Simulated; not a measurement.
Spin states of [CaF]+ ([F][Ca+]). Each multiplicity (1, 3) was relaxed separately, from its own r2SCANh/def2-TZVP geometry; that of the singlet:

```xyz
2

Ca    -0.4509    -0.4427    -0.6901
F      0.4509     0.4427     0.6901
```

Charge 1. Energies are electronic, without zero-point terms. Only these multiplicities were tried. The multiplicity alone is fixed; the spatial state is the one that the search reached.

Results with frozen-core CCSD(T)/def2-TZVP (restricted for the singlet, unrestricted otherwise):

| state | ΔE (kcal/mol) | <S²> of the reference | point group | bonding | Hessian |
|---|---|---|---|---|---|
| singlet | 0.0 | 0.00 | C∞v | same bonds | minimum |
| triplet | 119.7 | 2.00 | C∞v | unit of Ca + F held by a long Ca···F bond of 3.29 Å (total charge +1) | minimum |

- singlet: Bonds (Å): Ca1–F2 1.905.
- triplet: Shortest distance (Å): Ca1···F2 3.29.

Frozen core orbitals: 6, fewer than the noble-gas cores hold.
triplet: Which piece holds the charge and spin is not read from the run.
